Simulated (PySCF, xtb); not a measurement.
Al(Cl)2(Me)(OH2) (CH5AlCl2O), SMILES O.[CH3][Al]([Cl])[Cl] (of its parts, which are bonded in the computed structure), neutral, multiplicity 1.

GFN2-xTB in xtb 6.7.1 at its own geometry gives an orbital gap of 6.57 eV and a dipole moment of 5.62 D.

Coordinates come from a ωB97X-D3(BJ)/def2-SVP optimisation. The structure was generated by enumeration; whether it is a known compound was not checked.

Q: What does PySCF with B3LYP/def2-TZVP give? (The exact figures need the calculation; the answer reports its results.)

A: gap 7.19 eV (levels -8.00 and -0.81 eV), dipole 3.92 D.
